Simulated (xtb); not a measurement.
xtb was given this input:
```
$ xtb mol.xyz --gfn 2 --chrg 1 --uhf 4 --json

# file mol.xyz
23

C      4.00968992    -0.06470166     0.26845825
C      2.66327073    -0.42925903    -0.34447779
C      1.51989346     0.22483959     0.43490336
C      0.17478148    -0.13893378    -0.18559280
C     -0.98838738     0.52570477     0.62496721
C     -2.22024204     0.15964867    -0.06346023
C     -2.94335921    -1.06716060     0.27031819
O     -2.68391435     0.84801911    -1.03355735
H      4.16533168     1.01092404     0.24800057
H      4.81065858    -0.53697897    -0.29326076
H      4.06884274    -0.40312467     1.29966351
H      2.53960688    -1.51335776    -0.33379541
H      2.63477745    -0.09805491    -1.38400101
H      1.65516572     1.30755205     0.42788187
H      1.55273665    -0.11199803     1.47186014
H      0.05074078    -1.22183028    -0.17864887
H      0.14811183     0.20060750    -1.22254534
H     -0.81838849     1.60434754     0.63354542
H     -0.95460577     0.13699382     1.64154938
H     -3.57564966    -1.39507534    -0.55279984
H     -3.60083488    -0.85200672     1.12007700
H     -2.27368317    -1.85917911     0.59940602
H     -2.22537731     1.68620017    -1.23917103
```

**Question.** What does this run give for the total energy, partial charges in atom order?

**Answer.** 
The total energy comes out as -25.6356 Eh and the partial charges in atom order is C1 -0.13, C2 -0.10, C3 -0.08, C4 -0.12, C5 -0.12, C6 0.11, C7 -0.11, O8 -0.30, H9 0.11, H10 0.10, H11 0.10, H12 0.13, H13 0.13, H14 0.13, H15 0.13, H16 0.12, H17 0.11, H18 0.09, H19 0.09, H20 0.14, H21 0.09, H22 0.08, H23 0.32. These belong to a highly excited state: `--uhf 4` forces four unpaired electrons on protonated 2-heptanone, whose ground state is a closed-shell singlet, and the geometry isn't relaxed for the quintet.
